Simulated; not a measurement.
Values are calculated unless marked as measured or tabulated.
All-electron atom: Hf+ in [Xe] 4f14 5d1 6s1 7s1 (not the ground configuration).

Code: a radial shooting solver on a logarithmic mesh with Libxc functionals. Model: Dirac Kohn-Sham, PBEsol, spin-unpolarised, spherical densities, point nucleus; open shells are shared between the two j in proportion to 2j + 1.

Energy parts (hartree):
| part | energy |
|---|---|
| total | -15092.5448 |
| kinetic | 16884.9430 |
| electron-nucleus | -37561.8656 |
| Hartree | 5889.0534 |
| exchange-correlation | -304.6756 |

Orbitals (lengths in bohr, moments of r in powers of bohr):
| orbital | occ. | eigenvalue (hartree) | <r> | <r^4> | <1/r> | small-component weight |
|---|---|---|---|---|---|---|
| 1s1/2 | 2 | -2395.687 | 0.01899 | 6.626e-07 | 83.83 | 7.33e-02 |
| 2s1/2 | 2 | -409.8597 | 0.07978 | 0.0001003 | 20.31 | 1.65e-02 |
| 2p1/2 | 2 | -391.4745 | 0.06613 | 0.00006072 | 20.28 | 1.66e-02 |
| 2p3/2 | 4 | -347.6965 | 0.07386 | 0.00008647 | 17.23 | 1.51e-02 |
| 3s1/2 | 2 | -93.75076 | 0.2082 | 0.003736 | 7.450 | 5.41e-03 |
| 3p1/2 | 2 | -85.60268 | 0.1981 | 0.003315 | 7.365 | 5.35e-03 |
| 3p3/2 | 4 | -76.22199 | 0.2125 | 0.004309 | 6.579 | 4.91e-03 |
| 3d3/2 | 4 | -62.43083 | 0.1864 | 0.002957 | 6.471 | 4.80e-03 |
| 3d5/2 | 6 | -60.38440 | 0.1908 | 0.003204 | 6.283 | 4.68e-03 |
| 4s1/2 | 2 | -19.26630 | 0.4682 | 0.08944 | 3.124 | 1.77e-03 |
| 4p1/2 | 2 | -15.93008 | 0.4747 | 0.09876 | 3.014 | 1.68e-03 |
| 4p3/2 | 4 | -13.78054 | 0.5077 | 0.1290 | 2.739 | 1.51e-03 |
| 4d3/2 | 4 | -8.29875 | 0.5287 | 0.1716 | 2.520 | 1.32e-03 |
| 4d5/2 | 6 | -7.90518 | 0.5403 | 0.1871 | 2.453 | 1.27e-03 |
| 4f5/2 | 6 | -1.14336 | 0.6687 | 0.8759 | 1.935 | 8.45e-04 |
| 4f7/2 | 8 | -1.07915 | 0.6810 | 0.9613 | 1.905 | 8.24e-04 |
| 5s1/2 | 2 | -2.94747 | 1.133 | 3.087 | 1.185 | 3.74e-04 |
| 5p1/2 | 2 | -1.99847 | 1.258 | 4.975 | 1.054 | 3.01e-04 |
| 5p3/2 | 4 | -1.70751 | 1.363 | 6.884 | 0.9590 | 2.59e-04 |
| 5d3/2 | 0.4 | -0.53376 | 2.023 | 42.22 | 0.6387 | 1.16e-04 |
| 5d5/2 | 0.6 | -0.51084 | 2.083 | 47.46 | 0.6191 | 1.09e-04 |
| 6s1/2 | 1 | -0.52909 | 2.977 | 148.7 | 0.4279 | 5.93e-05 |
| 7s1/2 | 1 | -0.18186 | 6.758 | 3477 | 0.1866 | 1.41e-05 |

The highest occupied level is 7s1/2 at -4.949 eV. Summed over all electrons, <r^2> = 95.01 bohr^2, which gives a Langevin (diamagnetic) susceptibility term of -75.3 x 10^-6 cm^3/mol. The density falls to 0.001 e/bohr^3 at r = 4.19 bohr.

Timing: the calculation behind this took 0.23 s of wall time on one thread (processor not recorded).
